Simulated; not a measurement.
A set of 12 reactions (silylene loss), with CCSD(T)/CBS values in kJ/mol:

| reaction | ΔE |
| --- | --- |
| `CB(N)[SiH3]` → `CBN` + `[SiH2]` | 218.9 |
| `C#C[SiH2]S[SiH3]` → `C#C[SiH2]S` + `[SiH2]` | 301.8 |
| `BN([SiH3])CC` → `BNCC` + `[SiH2]` | 270.8 |
| `[CH3][In]([SiH3])[Cl]` → `[CH3][InH][Cl]` + `[SiH2]` | 272.4 |
| `[SiH3][SnH3]` → `[SnH4]` + `[SiH2]` | 267.7 |
| `FC(F)O[SiH3]` → `OC(F)F` + `[SiH2]` | 315.8 |
| `O[Si](F)(F)F` → `OF` + `F[Si]F` | 843.2 |
| `[SiH3][SiH]1[CH2][SbH]1` → `[CH2]1[SiH2][SbH]1` + `[SiH2]` | 252.9 |
| `C=C=C(Cl)O[SiH3]` → `C=C=C(O)Cl` + `[SiH2]` | 320.4 |
| `CC[SiH2]O[SiH3]` → `CC[SiH2]O` + `[SiH2]` | 342.1 |
| `[SiH3]B[SiH2][SiH3]` → `B[SiH2][SiH3]` + `[SiH2]` | 229.2 |
| `[CH3][SnH]([CH3])[SiH3]` → `[CH3][SnH2][CH3]` + `[SiH2]` | 266.0 |

Gas-phase electronic energies from the program, PBE0-D4/def2-TZVP geometries. CCSD(T)/CBS is the MP2 limit (def2-TZVPP, def2-QZVPP) plus CCSD(T) − MP2 in def2-TZVPP, frozen cores. This one scheme is used for every species. Functionals use def2-TZVPP. B3LYP here is the variant with VWN-RPA as its local correlation; programs differ in this. Elements past krypton have def2 core potentials. For In, Sb, Sn outer-core shells are correlated without core-valence functions, which leaves a few kJ/mol of doubt a bond. Each species was taken in one conformer, which may not be the lowest.

(1) Give the mean, mean absolute and largest difference (level minus CCSD(T)/CBS, kJ/mol) for: PBE-D4, r2SCAN-D4, PBE0-D4, ωB97X-V, ωB97M-V, PBE, r2SCAN, PBE0, B3LYP, MP2/def2-TZVPP, SCS-MP2/def2-TZVPP, MP2/def2-QZVPP, SCS-MP2/def2-QZVPP, MP2/CBS(def2). (An estimate is asked.)

The largest T1 diagnostic in the set is 0.015, for `[SiH3]B[SiH2][SiH3]` (customary mark 0.02).

CCSD(T)/CBS is a level of theory with its own doubt, and the functionals carry their triple-zeta basis error, so these figures describe this set and don't rank the functionals.

Answers

(1) The program gave:
```tsv
level	mean	mean absolute	largest
PBE-D4	-3.3	15.1	-72.5
r2SCAN-D4	17.6	18.0	25.2
PBE0-D4	8.1	11.9	-22.9
ωB97X-V	5.3	8.9	-21.6
ωB97M-V	-9.7	9.7	-30.4
PBE	-11.8	15.0	-78.3
r2SCAN	15.2	15.9	22.6
PBE0	0.5	9.0	-27.7
B3LYP	-21.1	21.1	-47.7
MP2/def2-TZVPP	13.5	13.5	29.0
SCS-MP2/def2-TZVPP	0.4	4.9	7.0
MP2/def2-QZVPP	18.8	18.8	37.8
SCS-MP2/def2-QZVPP	5.8	6.1	17.2
MP2/CBS(def2)	21.9	21.9	41.5
```

Wall times of runs on species here (3 to 15 atoms): PBE-D4/def2-TZVPP single point (26 runs), 0.3 to 6 s each on 2 to 4 threads, plus one NVIDIA H100 GPU for 2 of the runs; CCSD(T)/def2-QZVPP single point (4 runs), 2.1 to 9 s each on 2 threads, plus one NVIDIA H100 GPU for one of the runs; MP2/def2-QZVPP single point (22 runs), 3.5 to 62 s each on 2 to 4 threads, plus one NVIDIA H100 GPU for 2 of the runs; PBE0-D4/def2-TZVP vibrational analysis (22 runs), 0.9 s to 7.2 min each on 2 to 4 threads. They ran on various AMD EPYC, Arm Neoverse and Intel Xeon processors (where recorded). Some hosts and some GPUs were shared, and the program was a development build.
